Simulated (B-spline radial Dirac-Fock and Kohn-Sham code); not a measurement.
**Binding energies of At⁷²⁺**

System: astatine as At⁷²⁺, configuration [Ne] 3s2 3p1; nuclear rms radius 5.5391 fm (A = 210).

The computed values come from a radial B-spline solver: Dirac-Fock ΔSCF + Breit + QED. Correlation energy is missing from these numbers. Energies are counted from the vacuum level.

All terms are in eV, carry their sign (relaxation lowers the binding energy) and add up to the binding energy; ⟨r⟩ is the mean radius of the orbital in the initial state.

```csv
subshell,−ε (Koopmans),relaxation,Gaunt,retardation,self-energy,vacuum polarisation,binding energy,⟨r⟩ (bohr)
K,103067.6,-30.36,-389.80,33.82,-250.31,55.99,102486.9,0.015
L1,23953.6,-4.84,-44.76,3.01,-40.13,8.50,23875.4,0.063
L2,23321.5,-7.42,-75.99,6.66,-2.52,0.75,23243.0,0.051
L3,20645.2,-5.25,-48.32,10.87,-3.89,-0.24,20598.4,0.060
M1,9709.9,-0.41,-11.87,1.30,-11.05,2.29,9690.2,0.153
"M2,3",9035.1,-0.41,-14.74,3.10,-1.30,0.04,9021.8,0.156
```

For the deepest level, K (1s), the Breit terms make up -0.347 % of the binding energy, QED -0.190 % and orbital relaxation -0.030 %.

Going to the tabulated ground configuration of the next ion removes an electron from M2,3 (3p), computed at 9021.8 eV. NIST lists 9500 ± 70 eV as the ionisation energy of this species (theoretical), +478.20 eV from the computed value. Where a p, d or f shell is open in either ion the computed value averages over both j values and all terms, while the table refers to the lowest levels; that difference holds spin-orbit splitting (largest in heavy or highly charged ions), term energies where several electrons share open shells, and correlation, and it can reach 10 % or more.
